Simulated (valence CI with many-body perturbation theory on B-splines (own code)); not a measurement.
Forbidden lines of Ac40+

Level of theory: configuration interaction combined with many-body perturbation theory (CI+MBPT): three valence electrons over a frozen Dirac-Fock core [Kr] 4d10, radial functions for each j: 8 s, 8 p, 9 d, 9 f, 6 g, 3 h, 2 i, with the one-electron correlation potential Σ1 (screened to all orders), the two-electron term Σ2, the three-electron term Σ3, Breit, model QED; selected single and double excitations, second order for the rest (own B-spline code, finite nucleus).

The last digits are not significant, and no measured levels were compared; by estimate large intervals hold to a few tenths of a per cent, small ones and those within an open d or f shell to about a per cent. Core correlation moves these levels by up to 7200 cm⁻¹, and in measured spectra 5 to 20 % of such shifts remained as error; rates that hang on mixing are uncertain with them. Only levels of the ground parity were solved; by the run's estimate the other parity begins above the list, which can be wrong where configurations are misplaced.

Lines 1 to 50 of 120 in falling wavelength, among levels below 58.646 eV, chosen from the decays that carry over 1 % of a level's rate. Wavelengths and rates use the calculated energies. Electric multipoles are in the length gauge, E1 and E2 with the static RPA response of the core. S is in atomic units (e²a₀⁴ for E2 and M2, e²a₀⁶ for E3), for M1 in squared Bohr magnetons. Weak lines are less certain than strong ones. Lines between different terms over intervals too small for the method are left out, as are lines whose strength nearly cancels. Where a level lies close to another of its J and parity, the split of strength between their lines is uncertain.

Levels are named by their leading jj configuration (3d3/2^4 stands for four electrons in 3d with j = 3/2), which in mixed levels can hold well under half, so a name can repeat and another be missing. Letters in brackets count levels of one name in rising energy.

| λ vac (nm) | Upper | Lower | Type | A (s⁻¹) | S (a.u.) |
| --- | --- | --- | --- | --- | --- |
| 465.4 | (4f5/2^2 4f7/2) J=7/2 [a] | (4f5/2^2 4f7/2) J=9/2 [a] | M1 | 1.32e+02 | 3.94e+00 |
| 373.3 | (4f5/2^2 4f7/2) J=15/2 | (4f5/2^2 4f7/2) J=13/2 | M1 | 2.49e+02 | 7.67e+00 |
| 342.2 | (4f5/2 4f7/2^2) J=1/2 | (4f5/2 4f7/2^2) J=3/2 [a] | M1 | 1.90e+02 | 5.64e-01 |
| 342.1 | (4f5/2 4f7/2^2) J=15/2 | (4f5/2 4f7/2^2) J=13/2 [a] | M1 | 1.79e+02 | 4.25e+00 |
| 329.9 | (4f5/2^2 4f7/2) J=9/2 [a] | (4f5/2^2 4f7/2) J=11/2 [a] | M1 | 2.10e+02 | 2.80e+00 |
| 323.6 | (4f5/2^2 4f7/2) J=9/2 [b] | (4f5/2^2 4f7/2) J=7/2 [b] | M1 | 5.15e+02 | 6.48e+00 |
| 309.5 | (4f5/2^3) J=5/2 | (4f5/2^3) J=3/2 | M1 | 6.77e+01 | 4.47e-01 |
| 237.8 | (4f5/2^2 4f7/2) J=1/2 | (4f5/2^2 4f7/2) J=3/2 [a] | M1 | 4.53e+02 | 4.52e-01 |
| 232.4 | (4f5/2^2 4f7/2) J=13/2 | (4f5/2^2 4f7/2) J=11/2 [a] | M1 | 1.89e+03 | 1.23e+01 |
| 231.6 | (4f5/2^2 4f7/2) J=3/2 [b] | (4f5/2^2 4f7/2) J=3/2 [a] | M1 | 8.14e+02 | 1.50e+00 |
| 229.2 | (4f5/2 4f7/2^2) J=13/2 [b] | (4f5/2 4f7/2^2) J=11/2 [a] | M1 | 1.23e+02 | 7.67e-01 |
| 228.0 | (4f5/2 4f7/2^2) J=11/2 [b] | (4f5/2 4f7/2^2) J=9/2 [a] | M1 | 7.26e+02 | 3.83e+00 |
| 222.6 | (4f5/2^2 4f7/2) J=3/2 [b] | (4f5/2^2 4f7/2) J=5/2 [a] | M1 | 2.22e+02 | 3.64e-01 |
| 221.8 | (4f5/2^2 4f7/2) J=5/2 [a] | (4f5/2^3) J=5/2 | M1 | 4.75e+02 | 1.15e+00 |
| 219.7 | (4f5/2 4f7/2^2) J=7/2 [d] | (4f5/2 4f7/2^2) J=5/2 [b] | M1 | 8.23e+02 | 2.59e+00 |
| 218.0 | (4f5/2^2 4f7/2) J=5/2 [b] | (4f5/2^2 4f7/2) J=5/2 [a] | M1 | 2.33e+02 | 5.38e-01 |
| 213.6 | (4f5/2^2 4f7/2) J=3/2 [a] | (4f5/2^3) J=5/2 | M1 | 2.68e+02 | 3.87e-01 |
| 197.7 | (4f5/2^2 4f7/2) J=11/2 [b] | (4f5/2^2 4f7/2) J=13/2 | M1 | 2.24e+02 | 7.70e-01 |
| 197.1 | (4f5/2 4f7/2^2) J=11/2 [a] | (4f5/2^2 4f7/2) J=11/2 [b] | M1 | 3.35e+02 | 1.14e+00 |
| 190.4 | (4f5/2^2 4f7/2) J=9/2 [b] | (4f5/2^2 4f7/2) J=7/2 [a] | M1 | 5.42e+01 | 1.39e-01 |
| 183.0 | (4f5/2 4f7/2^2) J=17/2 | (4f5/2 4f7/2^2) J=15/2 | M1 | 1.02e+03 | 4.18e+00 |
| 175.4 | (4f5/2 4f7/2^2) J=3/2 [a] | (4f5/2^2 4f7/2) J=5/2 [b] | M1 | 1.12e+03 | 8.93e-01 |
| 172.6 | (4f5/2 4f7/2^2) J=3/2 [a] | (4f5/2^2 4f7/2) J=3/2 [b] | M1 | 2.39e+02 | 1.82e-01 |
| 161.9 | (4f5/2 4f7/2^2) J=9/2 [a] | (4f5/2^2 4f7/2) J=7/2 [b] | M1 | 8.35e+02 | 1.31e+00 |
| 158.0 | (4f5/2^2 4f7/2) J=11/2 [b] | (4f5/2^2 4f7/2) J=9/2 [a] | M1 | 7.63e+02 | 1.34e+00 |
| 148.5 | (4f5/2 4f7/2^2) J=7/2 [a] | (4f5/2^2 4f7/2) J=7/2 [b] | M1 | 7.33e+02 | 7.11e-01 |
| 148.0 | (4f5/2 4f7/2^2) J=7/2 [c] | (4f5/2 4f7/2^2) J=7/2 [b] | M1 | 1.39e+03 | 1.34e+00 |
| 147.9 | (4f5/2 4f7/2^2) J=13/2 [a] | (4f5/2^2 4f7/2) J=13/2 | M1 | 2.53e+03 | 4.25e+00 |
| 145.8 | (4f5/2 4f7/2^2) J=9/2 [b] | (4f5/2^2 4f7/2) J=9/2 [b] | M1 | 4.13e+03 | 4.75e+00 |
| 144.4 | (4f5/2 4f7/2^2) J=7/2 [c] | (4f5/2 4f7/2^2) J=9/2 [b] | M1 | 7.42e+02 | 6.63e-01 |
| 143.4 | (4f5/2^2 4f7/2) J=7/2 [b] | (4f5/2^3) J=5/2 | M1 | 9.86e+03 | 8.63e+00 |
| 142.7 | (4f5/2 4f7/2^2) J=15/2 | (4f5/2^2 4f7/2) J=15/2 | M1 | 5.50e+03 | 9.49e+00 |
| 142.3 | (4f5/2 4f7/2^2) J=7/2 [b] | (4f5/2^2 4f7/2) J=9/2 [b] | M1 | 4.35e+02 | 3.72e-01 |
| 137.6 | (4f5/2 4f7/2^2) J=5/2 [a] | (4f5/2^2 4f7/2) J=3/2 [b] | M1 | 1.56e+03 | 9.02e-01 |
| 135.1 | (4f5/2^2 4f7/2) J=9/2 [b] | (4f5/2^2 4f7/2) J=9/2 [a] | M1 | 1.61e+03 | 1.47e+00 |
| 133.8 | (4f5/2 4f7/2^2) J=11/2 [b] | (4f5/2^2 4f7/2) J=9/2 [b] | M1 | 1.94e+03 | 2.07e+00 |
| 129.3 | (4f5/2 4f7/2^2) J=13/2 [b] | (4f5/2 4f7/2^2) J=13/2 [a] | M1 | 7.25e+02 | 8.13e-01 |
| 129.2 | (4f5/2^2 4f7/2) J=5/2 [a] | (4f5/2^3) J=3/2 | M1 | 8.23e+03 | 3.95e+00 |
| 127.3 | (4f5/2 4f7/2^2) J=7/2 [d] | (4f5/2 4f7/2^2) J=7/2 [b] | M1 | 2.69e+03 | 1.65e+00 |
| 126.4 | (4f5/2^2 4f7/2) J=3/2 [a] | (4f5/2^3) J=3/2 | M1 | 7.72e+03 | 2.31e+00 |
| 125.1 | (4f5/2 4f7/2^2) J=7/2 [b] | (4f5/2^2 4f7/2) J=5/2 [b] | M1 | 5.49e+03 | 3.19e+00 |
| 121.8 | (4f5/2^2 4f7/2) J=11/2 [a] | (4f5/2^3) J=9/2 | M1 | 1.77e+04 | 1.42e+01 |
| 120.0 | (4f5/2 4f7/2^2) J=9/2 [a] | (4f5/2^2 4f7/2) J=7/2 [a] | M1 | 5.62e+03 | 3.60e+00 |
| 117.1 | (4f5/2 4f7/2^2) J=11/2 [b] | (4f5/2^2 4f7/2) J=11/2 [b] | M1 | 7.90e+03 | 5.64e+00 |
| 116.9 | (4f7/2^3) J=9/2 | (4f5/2 4f7/2^2) J=11/2 [a] | M1 | 1.30e+03 | 7.70e-01 |
| 116.6 | (4f5/2^3) J=5/2 | (4f5/2^3) J=9/2 | E2 | 1.45e+00 | 1.67e-02 |
| 114.7 | (4f5/2 4f7/2^2) J=1/2 | (4f5/2^2 4f7/2) J=3/2 [b] | M1 | 1.07e+04 | 1.20e+00 |
| 113.4 | (4f7/2^3) J=15/2 | (4f5/2 4f7/2^2) J=15/2 | M1 | 8.76e+03 | 7.58e+00 |
| 113.3 | (4f5/2 4f7/2^2) J=1/2 | (4f5/2^2 4f7/2) J=1/2 | M1 | 1.51e+03 | 1.62e-01 |
| 112.4 | (4f5/2 4f7/2^2) J=7/2 [a] | (4f5/2^2 4f7/2) J=7/2 [a] | M1 | 5.41e+03 | 2.28e+00 |

Cost: the run behind this took 1.8 min of wall time on one thread of Arm Neoverse V1. The host was shared, so the time is rough.
